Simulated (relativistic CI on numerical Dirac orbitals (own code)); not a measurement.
**Level scheme of Th XIII**

These numbers are calculated, not measured: Dirac-Coulomb-Breit CI, KLI orbitals optimised for each configuration, model QED, unscaled Slater integrals (own radial code, finite nucleus).

CI space (outside the closed core [Kr] 4d10 4f14 5s2): 5p6 5d10, 5p6 5d9 5f, 5p6 5d9 6s, 5p6 5d9 6p, 5p6 5d9 5g, 5p5 5d10 5f, 5p6 5d9 6d, 5p6 5d9 7s, 5p6 5d9 7p, 5p5 5d10 5g. Double excitations out of closed p, d and f shells are left out; levels of such configurations are missing from the list, as are those of other unlisted configurations, and high levels can miss mixing partners.

```csv
No.,Configuration,Term,J,E (cm⁻¹),%,Landé g,Lifetime (s)
1,5p6 5d10,1S,0,0,100,,
2,5p6 5d9 6s,3D,3,491063,100,1.333,
3,5p6 5d9 6s,3D,2,497836,50,1.083,1.75e-06
4,5p6 5d9 6s,3D,1,548880,100,0.497,3.70e-04
5,5p6 5d9 6s,1D,2,554047,50,1.082,1.17e-06
6,5p6 5d9 6p,3P°,2,661192,58,1.328,1.56e-10
7,5p6 5d9 6p,3F°,3,664886,48,1.102,1.55e-10
8,5p6 5d9 6p,3F°,2,719182,79,0.753,1.55e-10
9,5p6 5d9 6p,3D°,1,726338,44,0.926,2.65e-11
10,5p6 5d9 5f,3P°,0,737364,100,,2.76e-08
11,5p6 5d9 5f,3P°,1,745142,84,1.367,3.94e-10
12,5p6 5d9 5f,3P°,2,757339,62,1.355,1.23e-09
13,5p6 5d9 6p,3F°,4,760763,91,1.247,4.26e-11
14,5p6 5d9 5f,3H°,5,762246,63,1.025,1.90e-03
15,5p6 5d9 5f,3H°,6,762319,100,1.166,3.05e+00
16,5p6 5d9 6p,1D°,2,767155,42,1.130,5.18e-11
17,5p6 5d9 6p,1P°,1,768825,61,1.157,8.02e-12
18,5p6 5d9 5f,3F°,3,771866,41,1.175,1.84e-10
19,5p6 5d9 5f,1D°,2,773415,35,0.972,1.74e-10
20,5p6 5d9 6p,3D°,3,774614,59,1.215,4.57e-11
21,5p6 5d9 5f,3G°,4,776221,42,1.032,1.08e-09
22,5p6 5d9 5f,3F°,4,780986,55,1.136,5.85e-10
23,5p6 5d9 5f,3G°,5,785777,76,1.153,3.09e-02
24,5p6 5d9 5f,1F°,3,791338,38,1.074,1.52e-09
25,5p6 5d9 5f,3D°,1,797226,87,0.618,1.88e-11
26,5p6 5d9 6p,3P°,0,812892,100,,4.08e-11
27,5p6 5d9 5f,1D°,2,817717,33,1.208,1.14e-09
28,5p6 5d9 5f,3H°,4,818084,71,0.862,2.16e-04
29,5p6 5d9 6p,3F°,3,823185,49,1.070,4.09e-11
30,5p6 5d9 6p,3D°,1,824722,51,0.930,2.38e-11
31,5p6 5d9 5f,3F°,2,827111,48,0.883,1.87e-10
32,5p6 5d9 5f,1H°,5,830192,44,1.053,2.88e-04
33,5p6 5d9 6p,3D°,2,832258,42,1.031,4.62e-11
34,5p6 5d9 5f,3G°,3,837882,53,0.934,1.05e-09
35,5p6 5d9 5f,3G°,4,842807,47,1.069,2.49e-08
36,5p6 5d9 5f,1F°,3,846400,60,1.008,2.16e-09
37,5p6 5d9 5f,1P°,1,1001813,97,0.996,2.75e-13
38,5p6 5d9 6d,3S,1,1004636,57,1.734,1.31e-11
39,5p6 5d9 6d,3G,4,1012533,53,1.038,1.31e-11
40,5p6 5d9 6d,3D,2,1015425,49,1.240,1.30e-11
41,5p6 5d9 6d,3F,3,1019296,46,1.104,1.31e-11
42,5p6 5d9 6d,1P,1,1026040,56,1.061,2.03e-11
43,5p6 5d9 6d,3G,5,1027241,100,1.200,1.94e-11
44,5p6 5d9 6d,3D,3,1034135,56,1.174,1.97e-11
45,5p6 5d9 6d,1D,2,1034614,49,1.153,1.98e-11
```

Energies count from the lowest computed level; ° marks odd parity; lifetimes are radiative, by E1, M1, E2, M2, E3 decay to levels of this space only; some are left blank where a channel outside the calculation adds to the decay or the decay crosses a small, uncertain gap.

The mean weight of the leading LS term, summed over parents, in these 45 levels is 63 %, and that of the leading jj configuration (from the same eigenvectors) 86 %, so jj coupling describes them better and the LS labels are nominal.

At this charge transitions that keep the count of f electrons are usually good to a few per cent. Levels and lines within the n = 5 or 6 shells can be off by up to 10 % or somewhat more, and those that change n by about 2 %, since core polarisation is missing. Levels that differ in their count of f electrons can be misplaced by several ten thousand cm⁻¹, since the correlation energy of f electrons is missing or only estimated; rates across such gaps can be off by orders of magnitude.

LS names give the leading component of a level, which can be under half, so a name can repeat, a term be missing and a line seem to break the LS rules.

The calculation behind this took 1.9 s on one thread of Intel Xeon Platinum 8259CL (Skylake/Cascade Lake). The host was shared, so the time is rough.
